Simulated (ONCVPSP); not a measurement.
## Building the ONCV potential for protactinium (Pa) (PBEsol, scalar-relativistic).

Pa (Z = 91), optimised norm-conserving Vanderbilt (ONCV), made with ONCVPSP 4.0.1 (PBEsol, scalar-relativistic). Core [Xe] 4f14 5d10, reference 5f2 6s2 6p6 6d1 7s1 (charge +1). Waves: 6s+7s: rc 2.80 bohr, ncon 4, nbas 7, qcut 5.4 1/bohr, 3 projectors, debl 3.8 Ha; 6p: rc 2.45 bohr, ncon 4, nbas 7, qcut 6.3 1/bohr, 2 projectors, debl 3.5 Ha; 6d: rc 4.00 bohr, ncon 4, nbas 9, qcut 3.1 1/bohr, 3 projectors, debl 3.6 Ha; 5f: rc 1.55 bohr, ncon 3, nbas 7, qcut 11.6 1/bohr, 2 projectors, debl 0.5 Ha. Local part: polynomial inside 1.55 bohr (lpopt 5, dvloc0 0 Ha). Core correction: polynomial model core, fcfact 0.4.

All-electron outer shells of the reference configuration (PBEsol, scalar-relativistic, ld1.x):

| shell | level (eV) | outermost node (bohr) | outermost maximum (bohr) |
| --- | --- | --- | --- |
| 5d | -99.02 | 0.43 | 0.82 |
| 6s | -51.71 | 0.80 | 1.39 |
| 6p | -28.39 | 0.91 | 1.65 |
| 7s | -9.16 | 1.79 | 3.41 |
| 5f | -8.30 | 0.45 | 1.11 |
| 6d | -7.84 | 1.10 | 2.40 |

Does the generator finish with these settings?

Yes, a potential is produced and its reference levels are reproduced.

Estimate the cutoffs (Ha) at which the residual kinetic energy of the hardest occupied pseudo-wave falls to 1 and 0.1 mHa per electron.

45 Ha and 52 Ha.

Does the potential have ghost states?

No bound ghost flagged; GHOST(+) flagged for s at 51.8 eV, d at 85.5 eV, p at 115.4 eV, d at 197.1 eV.

Which valence shell sets the plane-wave cutoff?

5f: 45 Ha for 1 mHa per electron, against 11 Ha for 6p.

Tests: 5f2 6s2 6p6 6d1 7s2; 5f2 6s2 6p6 6d1 7s0; 5f2 6s2 6p6 6d0 7s0; 5f1 6s2 6p6 6d2 7s2. Which has the largest error in its energy relative to the reference configuration, and how large is it?

5f1 6s2 6p6 6d2 7s2, with -49 meV (all-electron minus pseudo) on -5.60 eV.

The ONCVPSP run behind this took 6.2 s on one thread (processor not recorded).
